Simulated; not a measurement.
A made-up structure of C2H6BN, closed shell:

```
10
angstrom
B -1.3659 0.4522 -0.1334
C 0.0758 -0.0450 0.0748
C 0.4319 -1.1919 -0.5448
N 0.9388 0.6819 0.8743
H -2.1385 -0.2300 -0.7354
H -1.7126 1.5229 0.2824
H -0.3063 -1.7503 -1.1018
H 1.4413 -1.5953 -0.5081
H 1.9258 0.5046 0.7827
H -1.0417 -0.4421 -0.7796
```

It is relaxed with PBE-D4/def2-SVP and then PBE0-D4/def2-TZVP. Atoms count as bonded within 1.22 times the sum of their covalent radii (H–H: 0.88 Å). The end point is not checked to be a true minimum.

Does its bonding change? (A judgement: the text doesn't fix the answer.)

By the calculation: Yes. Formed: B1–N4, C3–H10; broken: B1–H10.

Where it ends: The first stage lowers the energy by 5.67 eV in 28 steps. It ends as C₂H₆BN ([CH3][C]1[BH2][NH]1):
```
atom    x (Å)    y (Å)    z (Å)
  B1  -1.3554   0.6795   0.4136
  C2  -0.2059  -0.2094  -0.1928
  C3   0.4605  -1.1568  -1.0948
  N4   0.1956   0.4377   0.8146
  H5  -2.1641   0.1612   1.1350
  H6  -1.5988   1.7366  -0.1024
  H7  -0.0845  -2.1046  -1.0830
  H8   1.5076  -1.3309  -0.8338
  H9   1.0993   0.4742   1.2738
 H10   0.3941  -0.7805  -2.1193
```

Labels in which every atom is bracketed show which atoms are joined, not bond orders.

For scale, one of the runs: PBE0-D4/def2-TZVP relaxation, 160 basis functions, launched by `dft run in.yaml --threads 2 --pin off --events-out ev --progress --plain --max-ram 4352MiB`. Hardware: 2 CPU threads of an Arm Neoverse V1, shared host. Wall time about 23 s.
